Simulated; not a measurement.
Starting geometry of a relaxation: Cl4HSi2 (intended: SMILES Cl[Si](Cl)[SiH](Cl)Cl), positions of Si4 and Cl5 exchanged.

```xyz
7

Cl     2.1403    -1.7689    -0.5016
Si     1.3058    -0.1757     0.4553
Cl     2.4169     1.4441    -0.0816
Si    -1.8984    -1.4549     0.8614
Cl    -0.9339     0.0598    -0.0709
Cl    -1.5280     1.8084     0.7604
H     -1.5028     0.0872    -1.4230
```
Charge 0, spin multiplicity 2.

Q: Where does a relaxation with PBE0/def2-TZVP, unrestricted take it?

A: After 43 energy evaluations the energy has fallen by 190.3 kcal/mol and it ends as a complex of Cl3Si2 + ClH (closest contact Cl6···H7 2.5 Å). Against the start: No longer counted as bonds: Si2–Cl5 (2.31 → 3.99 Å), Si4–Cl5 (2.02 → 4.26 Å), Cl5–Cl6 (2.03 → 3.73 Å). Newly counted as bonds: Si2–Si4 (3.47 → 2.32 Å), Si4–Cl6 (3.29 → 2.12 Å). The end point (C1): very flat minimum (lowest mode 18 cm⁻¹; its symmetry is not resolved).

Final geometry:
```xyz
7

Cl     2.7076    -1.7123     0.5782
Si     1.1995    -0.3412     0.5555
Cl     1.8001     1.2670    -0.5332
Si    -0.7222    -0.6962     1.8074
Cl    -1.5481    -0.1330    -2.3370
Cl    -1.6466     1.1097     1.1760
H     -1.7904     0.5060    -1.2470
```

Another start of this set ends 53.4 kcal/mol lower at this level (the intended structure, SMILES Cl[Si](Cl)[SiH](Cl)Cl; Cs). At the end point <S²> = 0.76. Which piece holds the spin is not read from the run. Distances between the pieces and their soft modes are only loosely converged. Bonds are judged by distance (1.2 times the sum of covalent radii, 1.32 for bridging hydrogen, 1.5 where pieces are held stiffly; atoms across a flat four-ring of two O, N, S or halogen bridges, and doubly bridged s-block atoms, are not joined).
